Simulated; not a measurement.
Two isomers of C2H5GeN: A = `[CH3][GeH2][C]#N`, B = `[CH3][GeH]1[CH]=[N]1`.

Program: an electronic-structure code. Geometries: PBE0-D4/def2-TZVP. ΔE: electronic, gas phase. CBS: MP2 limit from def2 TZ/QZ plus the TZ coupled-cluster correction, frozen cores. DFT in def2-TZVPP. B3LYP here is the variant with VWN-RPA as its local correlation; programs differ in this. For Ge outer-core shells are correlated without core-valence functions, which leaves a few kJ/mol of doubt a bond. Scalar relativity is left out up to krypton.

Which is lower in electronic energy at CCSD(T)/CBS, and by how much? (Estimate.)

Computed: A, by 37.6 kcal/mol.

Give E(B) − E(A) in kcal/mol with B3LYP, CCSD/def2-TZVPP, PBE-D4, CCSD(T)/def2-TZVPP, r2SCAN-D4, HF/def2-TZVPP, LDA (SPW92). (An estimate is asked.)

The calculation gave: B3LYP 38.3, CCSD/def2-TZVPP 42.9, PBE-D4 31.3, CCSD(T)/def2-TZVPP 40.5, r2SCAN-D4 34.1, HF/def2-TZVPP 52.2, LDA (SPW92) 27.1. None reverses the order clearly.

Does the order hold for the free energy at 298.15 K (harmonic terms from PBE0-D4)? (An estimate is asked.)

The calculation gave: Yes: G(B) − G(A) = +38.8 kcal/mol.

Largest T1 diagnostic: 0.015.

From r2SCAN to r2SCAN0 (25 % exact exchange), in def2-TZVPP and without D4, E(B) − E(A) moves by +1.9 kcal/mol. At CCSD(T), def2-SVP lies +4.8 kcal/mol from the extrapolated value and def2-TZVPP +2.9 kcal/mol.

Wall times of runs on species here (9 atoms): PBE-D4/def2-TZVPP single point (2 runs), 2.9 to 3.8 s each; r2SCAN-D4/def2-TZVPP single point (2 runs), 4.9 to 6 s each; PBE0-D4/def2-TZVP relaxation (2 runs), 23 to 76 s each; PBE0-D4/def2-TZVP vibrational analysis (2 runs), 2.5 to 4.5 min each. They ran on 2 threads of Intel Xeon Platinum 8375C (where recorded). Some hosts were shared, and the program was a development build.
